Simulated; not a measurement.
Reactions of `CS[SiH](F)Cl`.

Calculated with an electronic-structure code (gas phase, PBE0-D4/def2-TZVP geometries, no zero-point term in ΔE). CBS: MP2 limit from def2 TZ/QZ plus the TZ coupled-cluster correction, frozen cores. This one scheme is used for every species, atoms too. No spin–orbit coupling; open shells (•) take unrestricted orbitals. Spin–orbit coupling would lower the free atoms: a little for Cl. One conformer a species, not always the lowest.

Q: Order these by ΔE at CCSD(T)/CBS, lowest first. (An estimate is asked.)
A. `CS[SiH](F)Cl` + CH₃OH → `CO[SiH](Cl)SC` + H–F
B. `CS[SiH](F)Cl` + CH₃OH → `CO[SiH](F)SC` + HCl
C. `CS[SiH](F)Cl` + Cl• → `CS[Si](F)Cl`• + HCl
D. `CS[SiH](F)Cl` → `[CH3]`• + `F[SiH]([S])Cl`•
E. `CS[SiH](F)Cl` → H• + `CS[Si](F)Cl`•
F. `CS[SiH](F)Cl` + H–F → `F[SiH](F)Cl` + CH₃SH
G. `CS[SiH](F)Cl` + `F[C](F)F`• → `CS[Si](F)Cl`• + trifluoromethane
H. `CS[SiH](F)Cl` + NH₃ → `CS[SiH](N)Cl` + H–F

A: F (-0.86 eV), G (-0.62 eV), C (-0.33 eV), B (-0.11 eV), A (+0.35 eV), H (+0.79 eV), D (+3.48 eV), E (+4.34 eV).

Largest T1 diagnostic: 0.014, for `F[C](F)F`•.

Wall-clock times of runs on species here: PBE0-D4/def2-TZVP vibrational analysis (13 runs), 1.2 s to 5.4 min each. They ran on 2 to 4 threads of various AMD EPYC, Arm Neoverse and Intel Xeon processors (where recorded). Some shared hosts; development build.
